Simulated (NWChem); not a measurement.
```json
[
 {"": "A", "SMILES": "O=C(C=C(O)C(F)(F)F)C(F)(F)F", "formula": "C5H2F6O2", "geometry optimised at": "PBE0/def2-SVP"},
 {"": "B", "SMILES": "[NH2][Al]([F])[F]", "formula": "AlNH2F2", "geometry optimised at": "PBE0/def2-SVP"},
 {"": "C", "SMILES": "[F][Ge][Cl]", "formula": "GeClF, singlet", "geometry optimised at": "PBE-D3(BJ)/def2-SVP"},
 {"": "D", "SMILES": "N(B)=C=O", "formula": "CH2BNO", "geometry optimised at": "PBE0/def2-SVP"}
]
```

Rank by dipole moment, lowest first, as NWChem gives it at B3LYP/6-31G*. Flexible species stand in one conformer each, which need not be the lowest.

D (0.91 D), C (2.39 D), B (2.68 D), A (4.37 D)
